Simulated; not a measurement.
Consider the substitution at a C–C bond: `N/C=N\CC=O` + `NBN` → `NBNC=O` + `C/N=C\N`.

Gas-phase electronic energies from the program, PBE0-D4/def2-TZVP geometries. CBS: MP2 limit from def2 TZ/QZ plus the TZ coupled-cluster correction, frozen cores. Double bonds are as drawn, so ΔE can hold a change between cis and trans. Functionals use def2-TZVPP. B3LYP here is the variant with VWN-RPA as its local correlation; programs differ in this. Each species was taken in one conformer, which may not be the lowest.

```tsv
level	ΔE (kcal/mol)	difference from CCSD(T)/CBS
PBE0-D4	-8.0	-2.1
B3LYP-D4	-7.9	-2.0
B2PLYP	-8.0	-2.1
B3LYP	-8.9	-3.0
HF/def2-TZVPP	-9.1	-3.2
SCS-MP2/def2-TZVPP	-6.9	-1.0
CCSD/def2-TZVPP	-6.7	-0.8
CCSD(T)/def2-TZVPP	-6.4	-0.5
HF/CBS(def2)	-9.0	-3.1
MP2/CBS(def2)	-6.1	-0.2
CCSD(T)/CBS	-5.9	0
```

Largest T1 diagnostic among the species: 0.015.

The D4 term adds +1.0 kcal/mol with B3LYP and +0.5 kcal/mol with PBE0; it sums over pairs of atoms, weighted by their polarisabilities, and B3LYP, whose exchange is more repulsive, gets the larger term. In def2-TZVPP, CCSD(T) changes the Hartree–Fock value by +2.6 kcal/mol (the triples alone add +0.3 kcal/mol) and MP2 changes it by +2.4 kcal/mol.

CCSD(T)/CBS has its own doubt, a few kJ/mol and more with outer-core shells, so smaller differences from it don't rank the levels.

Wall times of runs on species here (8 to 12 atoms): PBE0-D4/def2-TZVPP single point (4 runs), 2.4 to 5.5 s each; CCSD(T)/def2-TZVPP single point (4 runs), 27 s to 4.7 min each. They ran on 2 to 4 threads of various Arm Neoverse and Intel Xeon processors (where recorded). Some hosts were shared, so the times are rough. The program was a development build.
